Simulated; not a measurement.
Consider the formal exchange of groups at a C–S bond: `C=C(C)S[SiH3]` + `[SiH3][SiH3]` → `C=C(C)[SiH2][SiH3]` + `[SiH3]S`.

Isolated molecules relaxed with PBE0-D4/def2-TZVP; ΔE leaves out vibrations. CCSD(T)/CBS is the MP2 limit (def2-TZVPP, def2-QZVPP) plus CCSD(T) − MP2 in def2-TZVPP, frozen cores. DFT in def2-TZVPP. Each species was taken in one conformer, which may not be the lowest.

```json
{"level": "PBE-D4", "ΔE (kcal/mol)": "-7.0"}
{"level": "HF/CBS(def2)", "ΔE (kcal/mol)": "-9.2"}
```

(1) What does CCSD(T)/CBS give? (Best estimate.)

Largest T1 diagnostic among the species: 0.013.

Answers

(1) The program gave: -7.9 kcal/mol. The listed levels differ from it by 0.9, -1.3 kcal/mol.

In def2-TZVPP, CCSD(T) changes the Hartree–Fock value by +1.0 kcal/mol (the triples alone add +0.5 kcal/mol) and MP2 changes it by +1.8 kcal/mol.

CCSD(T)/CBS has its own doubt, a few kJ/mol and more with outer-core shells, so smaller differences from it don't rank the levels.

Wall times of runs on species here (6 to 15 atoms): PBE-D4/def2-TZVPP single point (4 runs), 1.2 to 3.9 s each; CCSD(T)/def2-TZVPP single point (4 runs), 6.5 s to 18 min each. They ran on 2 to 4 threads of Arm Neoverse V1 or Arm Neoverse V2 (where recorded). Some hosts were shared, and the program was a development build.
